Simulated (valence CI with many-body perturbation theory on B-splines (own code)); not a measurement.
**Rg XCIX: electric-dipole lines**

Method: relativistic CI+MBPT: three valence electrons over a frozen Dirac-Fock core [Ne], radial functions for each j: 11 s, 11 p, 9 d, 7 f, 5 g, 2 h, 1 i, with the one-electron correlation potential Σ1, the two-electron term Σ2, the three-electron term Σ3, Breit, model QED; selected CI, second order for the rest (own B-spline code, finite nucleus).

No measured spectrum was set against this ion. As an estimate, large intervals hold to a few tenths of a per cent, small ones and those within an open d or f shell to about a per cent. The start configuration was taken from a lighter ion of the sequence.

Lines 101 to 150 of 243 in falling wavelength, among levels below 61334 × 10³ cm⁻¹, chosen from the strongest by gf and those to the six lowest levels. Wavelengths and rates use the calculated energies. Electric multipoles are in the length gauge, E1 and E2 with the static RPA response of the core. Weak lines are less certain than strong ones. Lines between different terms over intervals too small for the method are left out, as are lines whose strength nearly cancels. The highest levels of a list are the least certain.

Levels are named by their leading jj configuration (3d3/2^4 stands for four electrons in 3d with j = 3/2), which in mixed levels can hold well under half, so a name can repeat and another be missing. Letters in brackets count levels of one name in rising energy.

| λ vac (Å) | Upper | Lower | A (s⁻¹) | S (a.u.) |
| --- | --- | --- | --- | --- |
| 3.907 | (3p1/2 3p3/2 3d5/2) J=5/2 [a] | (3s 3p1/2 3d5/2) J=5/2 [b] | 2.92e+13 | 5.16e-03 |
| 3.905 | (3s 3p3/2 3d5/2) J=3/2 [a] | (3s^2 3d5/2) J=5/2 | 1.44e+13 | 1.70e-03 |
| 3.904 | (3p1/2 3p3/2 3d5/2) J=9/2 | (3s 3p1/2 3d5/2) J=7/2 | 3.43e+13 | 1.01e-02 |
| 3.902 | (3p1/2 3d3/2^2) J=5/2 | (3p1/2^2 3d3/2) J=3/2 | 3.14e+13 | 5.52e-03 |
| 3.901 | (3p1/2 3p3/2 3d3/2) J=5/2 [a] | (3s 3p1/2 3d3/2) J=5/2 | 1.66e+13 | 2.92e-03 |
| 3.893 | (3s 3p3/2 3d3/2) J=3/2 [a] | (3s 3p1/2 3p3/2) J=1/2 | 7.18e+12 | 8.37e-04 |
| 3.886 | (3p1/2 3p3/2^2) J=3/2 | (3s 3p1/2 3p3/2) J=3/2 [b] | 1.25e+13 | 1.45e-03 |
| 3.885 | (3s 3p3/2 3d3/2) J=3/2 [b] | (3s^2 3d3/2) J=3/2 | 4.87e+13 | 5.64e-03 |
| 3.884 | (3p1/2 3p3/2 3d5/2) J=5/2 [a] | (3s 3p1/2 3d5/2) J=7/2 | 8.08e+12 | 1.40e-03 |
| 3.881 | (3p1/2 3p3/2 3d5/2) J=5/2 [b] | (3s 3p1/2 3d5/2) J=3/2 | 2.56e+13 | 4.43e-03 |
| 3.881 | (3s 3p3/2 3d3/2) J=5/2 [a] | (3s 3p1/2 3p3/2) J=5/2 | 4.09e+12 | 7.08e-04 |
| 3.880 | (3p1/2 3p3/2 3d3/2) J=3/2 [a] | (3s 3p1/2 3d3/2) J=5/2 | 3.17e+13 | 3.66e-03 |
| 3.877 | (3p1/2 3p3/2 3d5/2) J=5/2 [b] | (3s 3p1/2 3d5/2) J=5/2 [b] | 1.45e+13 | 2.49e-03 |
| 3.876 | (3p1/2 3p3/2 3d5/2) J=7/2 [a] | (3s 3p1/2 3d5/2) J=5/2 [a] | 7.42e+13 | 1.71e-02 |
| 3.876 | (3s 3p1/2 3p3/2) J=3/2 [b] | (3s^2 3p1/2) J=1/2 | 2.04e+13 | 2.34e-03 |
| 3.873 | (3s 3p3/2 3d5/2) J=7/2 [b] | (3s^2 3d5/2) J=5/2 | 1.65e+14 | 3.78e-02 |
| 3.872 | (3p1/2 3p3/2 3d3/2) J=1/2 [b] | (3s 3p1/2 3d3/2) J=1/2 | 2.27e+13 | 1.30e-03 |
| 3.867 | (3p1/2^2 3p3/2) J=3/2 | (3s 3p1/2^2) J=1/2 | 1.09e+13 | 1.25e-03 |
| 3.866 | (3p1/2 3p3/2 3d5/2) J=1/2 | (3s 3p1/2 3d5/2) J=3/2 | 1.84e+13 | 1.05e-03 |
| 3.864 | (3s 3p3/2 3d3/2) J=1/2 [a] | (3s 3p1/2 3p3/2) J=3/2 [b] | 1.71e+12 | 9.76e-05 |
| 3.864 | (3s 3p3/2 3d3/2) J=5/2 [c] | (3s^2 3d3/2) J=3/2 | 2.98e+14 | 5.08e-02 |
| 3.863 | (3p1/2 3p3/2 3d3/2) J=7/2 | (3s 3p1/2 3d3/2) J=5/2 | 1.23e+14 | 2.79e-02 |
| 3.860 | (3s 3p3/2 3d3/2) J=3/2 [a] | (3s 3p1/2 3p3/2) J=3/2 [b] | 1.33e+13 | 1.51e-03 |
| 3.858 | (3p1/2 3p3/2 3d3/2) J=5/2 [a] | (3s 3p1/2 3d3/2) J=3/2 [a] | 4.38e+13 | 7.45e-03 |
| 3.858 | (3p1/2 3p3/2^2) J=3/2 | (3s 3p1/2 3p3/2) J=5/2 | 3.08e+13 | 3.50e-03 |
| 3.854 | (3p1/2 3p3/2 3d5/2) J=5/2 [b] | (3s 3p1/2 3d5/2) J=7/2 | 2.52e+13 | 4.28e-03 |
| 3.854 | (3p1/2 3p3/2 3d5/2) J=3/2 [a] | (3s 3p1/2 3d5/2) J=5/2 [a] | 2.01e+13 | 2.27e-03 |
| 3.848 | (3p1/2 3p3/2 3d5/2) J=3/2 [b] | (3s 3p1/2 3d5/2) J=5/2 [b] | 5.69e+13 | 6.40e-03 |
| 3.848 | (3p1/2 3p3/2^2) J=1/2 | (3s 3p1/2 3p3/2) J=3/2 [b] | 1.33e+14 | 7.48e-03 |
| 3.844 | (3s 3p3/2 3d3/2) J=1/2 [b] | (3s^2 3d3/2) J=3/2 | 2.20e+14 | 1.24e-02 |
| 3.843 | (3s 3p1/2 3p3/2) J=1/2 | (3s^2 3p1/2) J=1/2 | 1.78e+14 | 9.94e-03 |
| 3.842 | (3s 3p3/2 3d3/2) J=5/2 [a] | (3s 3p1/2 3p3/2) J=3/2 [a] | 1.88e+13 | 3.16e-03 |
| 3.842 | (3s 3p3/2^2) J=1/2 | (3s^2 3p3/2) J=3/2 | 1.30e+14 | 7.30e-03 |
| 3.840 | (3s 3p3/2 3d3/2) J=5/2 [b] | (3s 3p1/2 3p3/2) J=3/2 [b] | 4.22e+13 | 7.07e-03 |
| 3.839 | (3s 3d3/2^2) J=5/2 | (3s 3p1/2 3d3/2) J=3/2 [b] | 2.52e+14 | 4.22e-02 |
| 3.838 | (3p1/2 3p3/2 3d3/2) J=3/2 [a] | (3s 3p1/2 3d3/2) J=3/2 [a] | 6.42e+13 | 7.17e-03 |
| 3.838 | (3s 3d3/2 3d5/2) J=5/2 [a] | (3s 3p1/2 3d5/2) J=7/2 | 1.13e+13 | 1.90e-03 |
| 3.837 | (3p1/2 3p3/2 3d3/2) J=3/2 [b] | (3s 3p1/2 3d3/2) J=1/2 | 1.44e+14 | 1.60e-02 |
| 3.837 | (3p1/2 3p3/2 3d5/2) J=7/2 [b] | (3s 3p1/2 3d5/2) J=5/2 [a] | 4.93e+13 | 1.10e-02 |
| 3.837 | (3s 3p3/2 3d5/2) J=3/2 [b] | (3s^2 3d5/2) J=5/2 | 1.63e+14 | 1.82e-02 |
| 3.833 | (3s 3p3/2 3d5/2) J=5/2 [b] | (3s^2 3d5/2) J=5/2 | 1.53e+14 | 2.55e-02 |
| 3.832 | (3s 3p3/2 3d3/2) J=3/2 [a] | (3s 3p1/2 3p3/2) J=5/2 | 2.43e+12 | 2.69e-04 |
| 3.831 | (3p1/2 3p3/2 3d3/2) J=1/2 [a] | (3s 3p1/2 3d3/2) J=3/2 [a] | 1.21e+14 | 6.72e-03 |
| 3.830 | (3s 3d3/2^2) J=3/2 | (3p1/2^2 3p3/2) J=3/2 | 5.65e+13 | 6.26e-03 |
| 3.828 | (3s 3p3/2^2) J=3/2 | (3s^2 3p3/2) J=3/2 | 2.64e+14 | 2.93e-02 |
| 3.823 | (3p1/2 3p3/2 3d3/2) J=5/2 [b] | (3p1/2^2 3p3/2) J=3/2 | 4.56e+13 | 7.54e-03 |
| 3.823 | (3s 3p3/2 3d3/2) J=7/2 | (3s 3p1/2 3p3/2) J=5/2 | 9.97e+13 | 2.20e-02 |
| 3.822 | (3s 3d3/2 3d5/2) J=7/2 [a] | (3s 3p1/2 3d5/2) J=7/2 | 9.03e+13 | 1.99e-02 |
| 3.822 | (3p1/2 3p3/2 3d5/2) J=5/2 [b] | (3s 3p1/2 3d5/2) J=5/2 [a] | 3.02e+13 | 4.99e-03 |
| 3.820 | (3p1/2 3p3/2^2) J=3/2 | (3s 3p1/2 3p3/2) J=3/2 [a] | 1.89e+13 | 2.08e-03 |

The calculation behind this took 1.8 min (wall time) on one thread of Arm Neoverse V1. The host was shared, so the time is rough.
